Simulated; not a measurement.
Results of a calculation; reference values are marked as such.
All-electron atom: the plutonium ion Pu88+ in [He] 2s2 2p2. Code: a radial shooting solver on a logarithmic mesh with Libxc functionals. Model: Dirac Kohn-Sham, LB94 model potential, spin-unpolarised, spherical densities, finite nucleus; open shells fill j = l - 1/2 first; Fermi nuclear charge, rms radius 5.8948 fm.

Normalised radial functions P(r) = r R(r) (large component), r in bohr:

```
   r/bohr * 1s1/2, o 2p1/2, + 2p3/2 (the largest magnitude, 7.1, reaches the edge; | marks zero, & curves that meet)
 0.001487 +  o                          *
 0.001787 |+ o                             *
 0.002165 |+  o                                *
 0.002603 |+  o                                   *
 0.003129 |+   o                                      *
 0.003761 | +   o                                        *
 0.004557 |  +    o                                         *
 0.005477 |   +    o                                           *
 0.006584 |    +     o                                          *
 0.007914 |      +     o                                         *
 0.009589 |        +      o                                     *
  0.01153 |           +      o                                *
  0.01385 |              +       o                        *
  0.01665 |                 +       o               *
  0.02018 |                     +      o     *
  0.02426 |                         +*    o
  0.02916 |                   *        +    o
  0.03533 |            *                  + o
  0.04246 |       *                        &
  0.05104 |   *                        o +
  0.06135 | *                     o   +
  0.07434 |*                o   +
  0.08936 *           o   +
   0.1074 *      o  +
   0.1291 *  o +
   0.1564 *o+
    0.188 &+
```

1s1/2: eigenvalue -133742 eV, 0 radial nodes, <r> = 0.0132 bohr, 90 % of the charge inside 0.0245 bohr. 2p1/2: eigenvalue -32869 eV, 0 radial nodes, <r> = 0.0426 bohr, 90 % of the charge inside 0.0721 bohr. 2p3/2 (empty): eigenvalue -28263 eV, 0 radial nodes, <r> = 0.0525 bohr, 90 % of the charge inside 0.0849 bohr.

Cost: the run behind this needed 0.04 s (wall time) on one thread (processor not recorded).
